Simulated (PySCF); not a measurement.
Match the calculated data to a structure.

All candidates are C4H6F2O2Si.

| technique | computed result |
| --- | --- |
| 13C NMR | chemical shifts (computed TMS as zero) by class: 217.4 (1 C), 92.5 (1 C), 78.9 (1 C), 73.9 (1 C) ppm [GIAO PBE0/pcSseg-1] |
| 1H NMR | chemical shifts (computed TMS as zero) by class: 5.32 (1 H), 5.17 (1 H), 4.88 (1 H), 4.46 (1 H), 4.21 (1 H), 3.99 (1 H) ppm [GIAO PBE0/pcSseg-1] |
| UV, first state | lowest singlet excitation: 3.93 eV (315 nm, f = 0.001) [TDDFT CAM-B3LYP/def2-SVPD] |
| Rotational structure | rotational constants A, B, C: 2.825, 0.890, 0.752 GHz [GFN2-xTB] |
| Polarisability | 75.2 au [CAM-B3LYP/def2-SVPD] |
| Triplet | lowest triplet excitation (Tamm–Dancoff): 3.39 eV [TDA CAM-B3LYP/def2-SVPD] |

Electronic properties: PySCF, gas phase, density fitting. Levels stand in brackets. One conformer (not necessarily the lowest) at the GFN2-xTB geometry, without solvent, vibrations or thermal averaging. Each NMR value is the plain mean over a class of atoms that symmetry, rotation or inversion makes alike.

Question: Which candidate is it?
A. `O=C1CO[C@@H]([SiH2]F)[C@H]1F`
B. `O=C1CC(O[SiH](F)F)C1`
C. `O=C[C@@H]1OC[C@H](F)[Si@@H]1F`

Answer: A. It is `O=C1CO[C@@H]([SiH2]F)[C@H]1F`. Numbering: `[O:1]=[C:2]1[CH2:3][O:4][C@@H:5]([SiH2:6][F:7])[C@H:8]1[F:9]`. Its formula, C4H6F2O2Si, gives 2 degrees of unsaturation: 1 ring and 1 π bond in the structure found. 4 carbons fall into 4 classes; from least to most shielded: ketone carbonyl carbon [C2] (217.4 ppm), sp3 C–F carbon [C8] (92.5 ppm), ring sp3 carbon bound to oxygen [C5] (78.9 ppm), ring sp3 carbon bound to oxygen [C3] (73.9 ppm). Hydrogen classes from least to most shielded: 1 H on a fluorine-bound silicon, Si6 (5.32 ppm), 1 H on a fluorine-bound silicon, Si6 (5.17 ppm), 1 H on an sp3 C–F carbon, C8 (4.88 ppm), 1 H on an sp3 carbon bound to oxygen, C3 (4.46 ppm), 1 H on an sp3 carbon bound to oxygen, C5 (4.21 ppm), 1 H on an sp3 carbon bound to oxygen, C3 (3.99 ppm). S1 is mainly HOMO→LUMO (weight 0.89); the largest Löwdin shares of the orbital it empties are 0.42 on the ketone oxygen, 0.12 on the cyclic ether oxygen, 0.12 on the sp3 C–F carbon and 0.11 on the ketone carbonyl carbon, of the orbital it fills 0.34 on the ketone carbonyl carbon, 0.28 on the ketone oxygen, 0.08 on the sp3 C–F carbon and 0.08 on an sp3 carbon bound to oxygen. The optimised geometry has point group C1 and is an asymmetric top.

The others, at the same levels:
- `O=C1CC(O[SiH](F)F)C1` fails: it has 3 carbon classes against 4; its computed 13C shifts are 205.8 (1 C), 60.7 (1 C), 58.8 (2 C) ppm, 1H shifts are 4.97 (1 H), 4.45 (1 H), 3.56 (2 H), 3.33 (2 H) ppm and lowest singlet excitation is 4.29 eV (289 nm, f = 0.000) (against 3.93 eV).
- `O=C[C@@H]1OC[C@H](F)[Si@@H]1F` fails: its computed 13C shifts are 207.3 (1 C), 89.1 (1 C), 87.9 (1 C), 80.9 (1 C) ppm, 1H shifts are 10.31 (1 H), 5.42 (1 H), 5.02 (1 H), 4.85 (1 H), 3.71 (1 H), 3.70 (1 H) ppm and lowest singlet excitation is 4.33 eV (286 nm, f = 0.001) (against 3.93 eV).

Each candidate is one conformer, not necessarily the lowest. Dipoles, sizes and rotational constants follow the conformer. The torsions of the flexible species, by atom-mapped SMILES:
- `[O:1]=[C:2]1[CH2:3][CH:4]([O:5][SiH:6]([F:7])[F:8])[CH2:9]1`: C3–C4–O5–Si6 151°, C4–O5–Si6–F7 -65°

The conformers of `O=C1CO[C@@H]([SiH2]F)[C@H]1F` and `O=C[C@@H]1OC[C@H](F)[Si@@H]1F` aren't listed.

Wall time of the runs with 15 atoms in the input: PBE0/pcSseg-1 NMR shielding (3 runs), 57 s each; TDDFT CAM-B3LYP/def2-SVPD (3 runs), 2.2 to 2.3 min each. They ran on one thread of Arm Neoverse N1. Each time covers all that its run computed. The hosts were shared with other jobs.
